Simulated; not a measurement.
Reactions of C2H8GeSi (`C[SiH]1[CH2][GeH2]1`).

Program: an electronic-structure code. Geometries: PBE0-D4/def2-TZVP. ΔE: electronic, gas phase. CCSD(T)/CBS is the MP2 limit (def2-TZVPP, def2-QZVPP) plus CCSD(T) − MP2 in def2-TZVPP, frozen cores. This one scheme is used for every species, atoms too. DFT in def2-TZVPP. Open shells (•) are unrestricted, without spin–orbit coupling. Spin–orbit coupling would lower the free atoms: a little for C, Si; clearly for Ge. Bonds to Ga, Ge, Se, Ti are less sure, by a few kJ/mol each and by 10 to 20 or more in all where they break to atoms, as the def2 sets lack core-valence functions. Scalar relativity is left out up to krypton. One conformer a species, not always the lowest.

```tsv
reaction	CCSD(T)/CBS(def2) (kJ/mol)
`C[SiH]1[CH2][GeH2]1` + H–F → `F[SiH]1[CH2][GeH2]1` + CH₄	-122
`C[SiH]1[CH2][GeH2]1` + `[OH][Ti]([F])([Cl])[SeH]` → `C[Se][Ti]([OH])([F])[Cl]` + `[CH2]1[SiH2][GeH2]1`	45
`C[SiH]1[CH2][GeH2]1` → 2 C• + Ge• + 8 H• + Si•	4038
`C[SiH]1[CH2][GeH2]1` + `[OH][Ga]([Cl])[Cl]` → `C[O][Ga]([Cl])[Cl]` + `[CH2]1[SiH2][GeH2]1`	104
`C[SiH]1[CH2][GeH2]1` + H₂S → `S[SiH]1[CH2][GeH2]1` + CH₄	-63
`C[SiH]1[CH2][GeH2]1` + SiH₄ → `[SiH3][SiH]1[CH2][GeH2]1` + CH₄	?
`C[SiH]1[CH2][GeH2]1` + HCl → `Cl[SiH]1[CH2][GeH2]1` + CH₄	-96
`C[SiH]1[CH2][GeH2]1` → `[CH2]1[SiH2][GeH2]1` + `[CH2]` (triplet)	?
`C[SiH]1[CH2][GeH2]1` + H₂ → `[CH2]1[SiH2][GeH2]1` + CH₄	?
```

(1) Fill in the missing values. (Best estimate.)

Largest T1 diagnostic: 0.023, for `[OH][Ti]([F])([Cl])[SeH]`.

Results:

(1) Computed: `C[SiH]1[CH2][GeH2]1` + SiH₄ → `[SiH3][SiH]1[CH2][GeH2]1` + CH₄: -18.2 kJ/mol; `C[SiH]1[CH2][GeH2]1` → `[CH2]1[SiH2][GeH2]1` + `[CH2]` (triplet): +479.7 kJ/mol; `C[SiH]1[CH2][GeH2]1` + H₂ → `[CH2]1[SiH2][GeH2]1` + CH₄: -23.4 kJ/mol.

Wall-clock times of runs on species here (2 to 12 atoms): PBE0-D4/def2-TZVP vibrational analysis (10 runs), 0.15 s to 2.8 min each on 2 to 4 threads; PBE0-D4/def2-TZVP relaxation (17 runs), 0.15 to 59 s each on 2 to 4 threads, plus one NVIDIA H100 GPU for 2 of the runs. They ran on various AMD EPYC, Arm Neoverse and Intel Xeon processors (where recorded). Some hosts and some GPUs were shared with other jobs. The program was a development build.
